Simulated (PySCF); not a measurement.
MNa for M along the halogens

CCSD(T) with double-zeta basis sets in PySCF, for the lowest determinant that a PBE0 search found; no spin–orbit coupling. De refers to high-spin ground-configuration atoms.

```json
{"M": "F", "basis": "def2-SVPD", "reference, frozen orbitals": "RHF, 2", "state (unpaired electrons)": "singlet (closed shell)", "Re (Å)": "1.956", "ωe (cm⁻¹)": "518", "De (eV)": "4.92"}
{"M": "Cl", "basis": "def2-SVP", "reference, frozen orbitals": "RHF, 6", "state (unpaired electrons)": "singlet (closed shell)", "Re (Å)": "2.355", "ωe (cm⁻¹)": "385", "De (eV)": "3.69"}
{"M": "Br", "basis": "pcseg-1", "reference, frozen orbitals": "RHF, 10", "state (unpaired electrons)": "singlet (closed shell)", "Re (Å)": "2.543", "ωe (cm⁻¹)": "294", "De (eV)": "3.48"}
{"M": "I", "basis": "def2-SVP", "reference, frozen orbitals": "RHF, 5", "state (unpaired electrons)": "singlet (closed shell)", "Re (Å)": "2.756", "ωe (cm⁻¹)": "250", "De (eV)": "3.06"}
{"M": "At", "basis": "def2-SVP", "reference, frozen orbitals": "RHF, 5", "state (unpaired electrons)": "singlet (closed shell)", "Re (Å)": "2.842", "ωe (cm⁻¹)": "231", "De (eV)": "2.87"}
```

The shortest bond is that of NaF (1.956 Å), the longest that of NaAt (2.842 Å).

The rows differ in basis set, which adds steps of its own.

Down a group the atoms grow and get heavier, so bonds lengthen and wavenumbers fall; this series shows no clear exception.

Correlated steps freeze the inner cores (2 to 10 orbitals); shallow outer-core shells are correlated. Correlated levels converge slowly with the basis: in double zeta they bind strong bonds too weakly, by up to about 1 eV, and carry superposition errors of some tenths. These are scalar-relativistic numbers at best; spin–orbit coupling would shift them, the dissociation energy most. Where the molecule has an RHF reference, its open-shell atoms are computed with UHF.
